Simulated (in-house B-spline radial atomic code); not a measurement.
## Removing one electron from Ts CIV (Ts103+)

Closed shell [Ne] 3s2 (3p1/2)2. Computed with an all-electron radial atomic-structure program (B-spline basis): Koopmans values of Dirac-Hartree-Fock plus a diagonal self-energy, in second order or with its direct term screened (direct RPA, with the hole-particle interaction, or full time-dependent Hartree-Fock), linearised in energy; no-pair Dirac-Coulomb Hamiltonian, finite nucleus. Shifts add to the Koopmans value (the ΔSCF shift is orbital relaxation alone); the final value takes TDHF screening with Breit and QED.

The shells are closed in jj coupling only; the real ground state mixes other jj configurations.

The configuration is carried over from the isoelectronic series.

Command:
```bash
python run_mb.py task.json out
```
Settings (nuclear radius in fm, box in bohr, cutoff in hartree; a minus after a letter marks j = l - 1/2):
```
basis_form          2
Z                   117
core_configuration  [Ne] 3s2 3p-2
rms_radius          6.1289
mass_number         294
speed_of_light      137.036
box_radius          1.544
lmax                7
intervals           54
virtual_cutoff      54756.0
```

Cost of the run: 2.8 s on 1 thread of Intel(R) Xeon(R) 6975P-C (shared host).

Energies in eV:

| subshell | Koopmans | ΔSCF shift | second order | direct RPA | hole-particle | TDHF | Breit + QED | final |
| --- | --- | --- | --- | --- | --- | --- | --- | --- |
| 3p1/2 | 22027.52 | -1.087 | ? | ? | ? | ? | ? | ? |
| 3s1/2 | 22347.04 | -0.850 | 0.650 | 0.688 | 0.637 | 0.643 | -71.497 | 22276.19 |

What does the self-energy do to 3p1/2?

It shifts the removal energy by 0.960 eV in second order, 0.990 with direct RPA, 0.954 with the hole-particle term and 0.959 with TDHF screening (quasi-particle weight 1.000); Breit and QED add -78.954 eV. The final value is 21949.53 eV.
